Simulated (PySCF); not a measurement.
Isomers of C5H10OSSi, mass 146.022 u with the commonest isotopes. Method: PBE0/pcSseg-1 in PySCF (dipole) on a GFN2-xTB geometry, gas phase. One conformer each, none proved a minimum here; rigid rotors.

**Question.** Order these by rotational constant A, largest first.
A. `[CH2:1]=[C:2]1[C@@H:3]([O:4][CH3:5])[Si@H:6]1[S:7][CH3:8]` with C2–C3–O4–C5 -68°, C3–Si6–S7–C8 -44°
B. `[CH2:1]=[CH:2][CH2:3][O:4][Si@@H:5]([SH:6])[CH:7]=[CH2:8]` with C1–C2–C3–O4 -136°, C2–C3–O4–Si5 108°, C3–O4–Si5–S6 178°, O4–Si5–S6–H -10°, O4–Si5–C7–C8 4°
C. `[CH2:1]=[C:2]([CH3:3])[SiH2:4][O:5][C:6]([CH3:7])=[S:8]` with C1–C2–Si4–O5 2°, C2–Si4–O5–C6 178°, Si4–O5–C6–C7 180°
D. `[CH3:1]/[CH:2]=[CH:3]/[Si@@H:4]1[O:5][CH2:6][CH2:7][S:8]1` with C2–C3–Si4–O5 130°, C3–Si4–O5–C6 -114°, Si4–O5–C6–C7 -29°, O5–C6–C7–S8 44°, C6–C7–S8–Si4 -35°
E. `[CH3:1][CH2:2][C:3]#[C:4][Si@H:5]([OH:6])[S:7][CH3:8]` with C4–Si5–O6–H -87°, C4–Si5–S7–C8 -54°
F. `[CH2:1]=[CH:2][SiH2:3][S:4][C@H:5]([CH3:6])[CH:7]=[O:8]` with C1–C2–Si3–S4 -97°, C2–Si3–S4–C5 48°, Si3–S4–C5–C6 -168°, S4–C5–C7–O8 -92°

**Answer.** C (3158 MHz), D (2864 MHz), B (2198 MHz), A (1966 MHz), E (1909 MHz), F (1820 MHz).

**Question.** Order these by radius of gyration √(Σ m r²/M), smallest first.
A. `[CH3:1]/[CH:2]=[CH:3]/[Si@@H:4]1[O:5][CH2:6][CH2:7][S:8]1` with C2–C3–Si4–O5 130°, C3–Si4–O5–C6 -114°, Si4–O5–C6–C7 -29°, O5–C6–C7–S8 44°, C6–C7–S8–Si4 -35°
B. `[CH2:1]=[CH:2][CH2:3][O:4][Si@@H:5]([SH:6])[CH:7]=[CH2:8]` with C1–C2–C3–O4 -136°, C2–C3–O4–Si5 108°, C3–O4–Si5–S6 178°, O4–Si5–S6–H -10°, O4–Si5–C7–C8 4°
C. `[CH2:1]=[CH:2][SiH2:3][S:4][C@H:5]([CH3:6])[CH:7]=[O:8]` with C1–C2–Si3–S4 -97°, C2–Si3–S4–C5 48°, Si3–S4–C5–C6 -168°, S4–C5–C7–O8 -92°
D. `[CH2:1]=[C:2]([CH3:3])[SiH2:4][O:5][C:6]([CH3:7])=[S:8]` with C1–C2–Si4–O5 2°, C2–Si4–O5–C6 178°, Si4–O5–C6–C7 180°
E. `[OH:1][C@@H:2]1[CH2:3][C@@:4]12[CH2:5][C@H:6]2[S:7][SiH3:8]` with H–O1–C2–C3 71°, C5–C6–S7–Si8 -75°
F. `[CH2:1]=[C:2]1[C@@H:3]([O:4][CH3:5])[Si@H:6]1[S:7][CH3:8]` with C2–C3–O4–C5 -68°, C3–Si6–S7–C8 -44°
G. `[CH3:1][CH2:2][C:3]#[C:4][Si@H:5]([OH:6])[S:7][CH3:8]` with C4–Si5–O6–H -87°, C4–Si5–S7–C8 -54°

**Answer.** C (2.089 Å), F (2.164 Å), A (2.249 Å), E (2.294 Å), B (2.322 Å), D (2.400 Å), G (2.489 Å).

**Question.** Order these by dipole moment, smallest first.
A. `[CH2:1]=[CH:2][Si@@H:3]([SH:4])[O:5][CH:6]1[CH2:7][CH2:8]1` with C1–C2–Si3–S4 86°, C2–Si3–S4–H -54°, C2–Si3–O5–C6 -164°, Si3–O5–C6–C7 -161°
B. `[CH2:1]=[C:2]([CH3:3])[SiH2:4][O:5][C:6]([CH3:7])=[S:8]` with C1–C2–Si4–O5 2°, C2–Si4–O5–C6 178°, Si4–O5–C6–C7 180°
C. `[CH2:1]=[CH:2][CH2:3][O:4][Si@@H:5]([SH:6])[CH:7]=[CH2:8]` with C1–C2–C3–O4 -136°, C2–C3–O4–Si5 108°, C3–O4–Si5–S6 178°, O4–Si5–S6–H -10°, O4–Si5–C7–C8 4°
D. `[CH3:1]/[CH:2]=[CH:3]/[Si@@H:4]1[O:5][CH2:6][CH2:7][S:8]1` with C2–C3–Si4–O5 130°, C3–Si4–O5–C6 -114°, Si4–O5–C6–C7 -29°, O5–C6–C7–S8 44°, C6–C7–S8–Si4 -35°
E. `[CH2:1]=[CH:2][SiH2:3][S:4][C@H:5]([CH3:6])[CH:7]=[O:8]` with C1–C2–Si3–S4 -97°, C2–Si3–S4–C5 48°, Si3–S4–C5–C6 -168°, S4–C5–C7–O8 -92°
F. `[CH3:1][CH2:2][C:3]#[C:4][Si@H:5]([OH:6])[S:7][CH3:8]` with C4–Si5–O6–H -87°, C4–Si5–S7–C8 -54°

**Answer.** D (1.00 D), A (1.23 D), E (2.00 D), B (2.55 D), F (2.94 D), C (3.15 D).

```
                        SMILES  point group  Ia (u·Å²)  Ib (u·Å²)  Ic (u·Å²)      κ  μa (D)  μb (D)  μc (D)
            C=CCO[Si@@H](S)C=C           C1     229.91     599.12     745.58  -0.78    3.08    0.23    0.64
           C=C(C)[SiH2]OC(C)=S      near Cs     160.04     687.07     834.89  -0.90    1.85    1.76    0.04
         C=C[SiH2]S[C@H](C)C=O           C1     277.61     462.93     534.16  -0.67    0.45    0.27    1.93
           C=C[Si@@H](S)OC1CC1           C1     232.14     600.45     764.54  -0.76    0.44    0.90    0.71
O[C@@H]1C[C@@]12C[C@H]2S[SiH3]           C1     160.07     636.58     739.88  -0.91    1.52    2.59    0.43
              CCC#C[Si@H](O)SC           C1     264.71     669.06     875.55  -0.73    2.79    0.90    0.23
       C=C1[C@@H](OC)[Si@H]1SC           C1     257.11     477.68     633.02  -0.56    1.73    0.66    0.54
           C/C=C/[Si@@H]1OCCS1           C1     176.44     605.84     695.45  -0.90    0.42    0.37    0.83
```

Run times: 8 timed runs behind this (PBE0/pcSseg-1 NMR shielding; inputs of 18 atoms) took 17 s to 2.4 min of wall time each (median 75 s), on one thread of various AMD EPYC, Arm Neoverse and Intel Xeon processors. The hosts were shared with other jobs, which can slow a run.
